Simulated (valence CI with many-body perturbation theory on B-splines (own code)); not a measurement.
E1 line list for Bh XXV

Calculated by relativistic CI+MBPT: five valence electrons over a frozen Dirac-Fock core [Xe] 4f14 5d10, radial functions for each j: 7 s, 7 p, 7 d, 7 f, 4 g, 2 h, with the one-electron correlation potential Σ1, the two-electron term Σ2, the three-electron term Σ3, Breit, model QED; selected CI, second order for the rest, scaled by the run's own slope (own B-spline code, finite nucleus).

No measured levels were compared; by estimate terms of the open shell hold to a few per cent of their energy, and close levels can change places; configurations with another count of f electrons can be misplaced by thousands of cm⁻¹. Among the levels kept, up to 1000 cm⁻¹ of a level comes from second order outside the variational space, and about a tenth of that is noise between levels of different J, which matters for small intervals. The start configuration was taken from a lighter ion of the sequence.

Lines 51 to 100 of 554 in falling wavelength, among levels below 30.463 eV, chosen from the strongest by gf and those to the six lowest levels. Wavelengths and rates use the calculated energies, so an error of 2000 cm⁻¹ moves a line at 170.6 nm by 3.4 % and its rate by three times that or more. Electric multipoles are in the length gauge, E1 and E2 with the static RPA response of the core. Weak lines are less certain than strong ones. Lines between different terms over intervals too small for the method are left out, as are lines whose strength nearly cancels. Where a level lies close to another of its J and parity, the split of strength between their lines is uncertain. The highest levels of a list are the least certain.

Levels are named by their leading jj configuration (3d3/2^4 stands for four electrons in 3d with j = 3/2), which in mixed levels can hold well under half, so a name can repeat and another be missing. Letters in brackets count levels of one name in rising energy.

```tsv
λ vac (nm)	Upper	Lower	A (s⁻¹)	S (a.u.) with core polarisation	S without
170.6	(5f5/2^2 5f7/2^2 6s) J=5/2 [j]	(5f5/2 5f7/2^2 6s^2) J=7/2 [c]	2.16e+04	3.17e-04	4.67e-04
169.1	(5f5/2^3 5f7/2 6s) J=7/2 [b]	(5f5/2^2 5f7/2 6s^2) J=5/2 [a]	1.84e+04	3.51e-04	5.15e-04
167.7	(5f5/2^3 5f7/2 6s) J=15/2 [b]	(5f5/2^2 5f7/2 6s^2) J=15/2	2.96e+04	1.10e-03	1.61e-03
165.5	(5f5/2^4 5f7/2) J=11/2 [b]	(5f5/2^3 5f7/2 6s) J=9/2 [f]	3.97e+04	1.07e-03	1.56e-03
165.0	(5f5/2^4 5f7/2) J=5/2 [a]	(5f5/2^3 5f7/2 6s) J=3/2 [c]	3.00e+04	3.99e-04	5.83e-04
164.6	(5f5/2^3 5f7/2 6s) J=9/2 [d]	(5f5/2^2 5f7/2 6s^2) J=11/2 [b]	6.10e+04	1.34e-03	1.98e-03
163.7	(5f5/2^4 5f7/2) J=15/2	(5f5/2^2 5f7/2^2 6s) J=15/2 [a]	1.68e+04	5.83e-04	8.42e-04
162.2	(5f5/2^4 6s) J=3/2	(5f5/2^3 6s^2) J=3/2	6.05e+04	5.10e-04	7.51e-04
160.7	(5f5/2^2 5f7/2^2 6s) J=11/2 [k]	(5f7/2^3 6s^2) J=9/2	1.63e+04	4.01e-04	5.87e-04
160.1	(5f5/2^2 5f7/2^2 6s) J=11/2 [c]	(5f5/2 5f7/2^2 6s^2) J=9/2 [a]	1.86e+04	4.52e-04	6.68e-04
159.4	(5f5/2^4 5f7/2) J=5/2 [b]	(5f5/2^3 5f7/2 6s) J=7/2 [f]	5.14e+04	6.16e-04	8.90e-04
158.5	(5f5/2^3 5f7/2 6s) J=11/2 [b]	(5f5/2^2 5f7/2 6s^2) J=13/2	4.37e+03	1.03e-04	1.51e-04
156.8	(5f5/2^4 5f7/2) J=7/2 [a]	(5f5/2^3 5f7/2 6s) J=7/2 [c]	1.99e+04	3.03e-04	4.38e-04
156.3	(5f5/2^4 5f7/2) J=3/2 [b]	(5f5/2^3 5f7/2 6s) J=5/2 [e]	6.15e+04	4.63e-04	6.71e-04
155.0	(5f5/2^2 5f7/2^2 6s) J=7/2 [c]	(5f5/2^2 5f7/2 6s^2) J=7/2 [c]	1.91e+04	2.81e-04	4.16e-04
154.9	(5f5/2^4 5f7/2) J=7/2 [b]	(5f5/2^3 5f7/2 6s) J=9/2 [e]	2.79e+04	4.09e-04	5.93e-04
153.0	(5f5/2^2 5f7/2^2 6s) J=11/2 [f]	(5f5/2 5f7/2^2 6s^2) J=13/2 [b]	2.42e+04	5.12e-04	7.57e-04
152.8	(5f5/2^4 5f7/2) J=3/2 [b]	(5f5/2^2 5f7/2^2 6s) J=3/2 [c]	1.41e+05	9.93e-04	1.45e-03
152.3	(5f5/2^4 6s) J=5/2	(5f5/2^3 6s^2) J=3/2	1.21e+05	1.26e-03	1.85e-03
151.6	(5f5/2^2 5f7/2^2 6s) J=7/2 [d]	(5f5/2 5f7/2^2 6s^2) J=9/2 [b]	3.92e+04	5.39e-04	7.82e-04
150.2	(5f5/2^3 5f7/2 6s) J=9/2 [b]	(5f5/2^2 5f7/2 6s^2) J=9/2 [a]	7.87e+03	1.32e-04	1.92e-04
149.5	(5f5/2^3 5f7/2 6s) J=7/2 [d]	(5f5/2^2 5f7/2 6s^2) J=9/2 [b]	1.60e+05	2.11e-03	3.09e-03
148.3	(5f5/2^2 5f7/2^2 6s) J=11/2 [j]	(5f5/2 5f7/2^2 6s^2) J=9/2 [c]	3.53e+04	6.83e-04	9.98e-04
147.9	(5f5/2^4 5f7/2) J=3/2 [a]	(5f5/2^3 5f7/2 6s) J=5/2 [c]	4.94e+04	3.16e-04	4.57e-04
147.8	(5f5/2^3 5f7/2 6s) J=9/2 [e]	(5f5/2^2 5f7/2 6s^2) J=9/2 [b]	9.26e+04	1.47e-03	2.15e-03
147.0	(5f5/2^2 5f7/2^2 6s) J=19/2 [b]	(5f5/2 5f7/2^2 6s^2) J=17/2	1.64e+04	5.14e-04	7.39e-04
146.7	(5f5/2^2 5f7/2^2 6s) J=9/2 [d]	(5f5/2^2 5f7/2 6s^2) J=7/2 [c]	2.20e+04	3.43e-04	4.94e-04
146.4	(5f5/2^3 5f7/2 6s) J=9/2 [c]	(5f5/2^2 5f7/2 6s^2) J=7/2 [b]	7.00e+04	1.09e-03	1.59e-03
146.1	(5f5/2^2 5f7/2^2 6s) J=9/2 [j]	(5f5/2 5f7/2^2 6s^2) J=7/2 [b]	2.68e+04	4.12e-04	6.06e-04
146.0	(5f5/2^4 5f7/2) J=9/2 [a]	(5f5/2^3 5f7/2 6s) J=9/2 [d]	2.16e+04	3.31e-04	4.87e-04
145.9	(5f5/2 5f7/2^3 6s) J=3/2 [c]	(5f7/2^3 6s^2) J=5/2	5.87e+04	3.60e-04	5.32e-04
145.2	(5f5/2^2 5f7/2^2 6s) J=5/2 [l]	(5f5/2 5f7/2^2 6s^2) J=7/2 [c]	1.17e+05	1.06e-03	1.54e-03
145.0	(5f5/2^4 5f7/2) J=5/2 [a]	(5f5/2^3 5f7/2 6s) J=7/2 [c]	4.08e+04	3.68e-04	5.29e-04
144.5	(5f5/2 5f7/2^3 6s) J=9/2 [b]	(5f7/2^3 6s^2) J=9/2	2.73e+04	4.07e-04	5.92e-04
144.4	(5f5/2^2 5f7/2^2 6s) J=13/2 [c]	(5f5/2 5f7/2^2 6s^2) J=11/2 [a]	3.51e+04	7.32e-04	1.07e-03
144.4	(5f5/2 5f7/2^3 6s) J=5/2 [c]	(5f7/2^3 6s^2) J=5/2	7.18e+04	6.40e-04	9.34e-04
143.7	(5f5/2^3 5f7/2 6s) J=11/2 [b]	(5f5/2^2 5f7/2 6s^2) J=9/2 [a]	8.68e+03	1.52e-04	2.22e-04
143.2	(5f5/2^3 5f7/2 6s) J=7/2 [c]	(5f5/2^2 5f7/2 6s^2) J=5/2 [a]	4.86e+04	5.64e-04	8.28e-04
142.7	(5f5/2^2 5f7/2^2 6s) J=11/2 [b]	(5f5/2^2 5f7/2 6s^2) J=9/2 [b]	3.08e+04	5.29e-04	7.76e-04
142.0	(5f5/2^4 5f7/2) J=9/2 [a]	(5f5/2^3 5f7/2 6s) J=9/2 [c]	1.99e+04	2.81e-04	4.06e-04
140.3	(5f5/2 5f7/2^3 6s) J=17/2 [a]	(5f5/2 5f7/2^2 6s^2) J=17/2	3.74e+04	9.18e-04	1.34e-03
140.3	(5f5/2 5f7/2^3 6s) J=7/2 [a]	(5f5/2 5f7/2^2 6s^2) J=7/2 [b]	3.69e+04	4.02e-04	5.83e-04
140.2	(5f5/2 5f7/2^3 6s) J=15/2 [a]	(5f5/2 5f7/2^2 6s^2) J=13/2 [b]	1.44e+04	3.13e-04	4.68e-04
139.5	(5f5/2 5f7/2^3 6s) J=11/2 [a]	(5f5/2 5f7/2^2 6s^2) J=9/2 [c]	1.57e+04	2.53e-04	3.72e-04
138.6	(5f5/2^2 5f7/2^2 6s) J=9/2 [f]	(5f5/2^2 5f7/2 6s^2) J=7/2 [c]	2.76e+04	3.62e-04	5.28e-04
137.3	(5f5/2^4 6s) J=9/2	(5f5/2^3 6s^2) J=9/2	7.29e+03	9.31e-05	1.37e-04
137.0	(5f5/2^2 5f7/2^2 6s) J=7/2 [k]	(5f5/2 5f7/2^2 6s^2) J=7/2 [b]	4.36e+04	4.43e-04	6.38e-04
136.8	(5f5/2^4 5f7/2) J=3/2 [b]	(5f5/2^2 5f7/2^2 6s) J=1/2 [b]	6.36e+04	3.21e-04	4.67e-04
136.8	(5f5/2^2 5f7/2^2 6s) J=11/2 [f]	(5f5/2 5f7/2^2 6s^2) J=9/2 [b]	3.65e+04	5.53e-04	8.17e-04
136.5	(5f5/2 5f7/2^3 6s) J=11/2 [d]	(5f7/2^3 6s^2) J=11/2	2.43e+04	3.66e-04	5.41e-04
```

The calculation behind this needed 31 min of wall time on one thread of Intel Xeon at 2.3 GHz. The host was shared with other jobs.
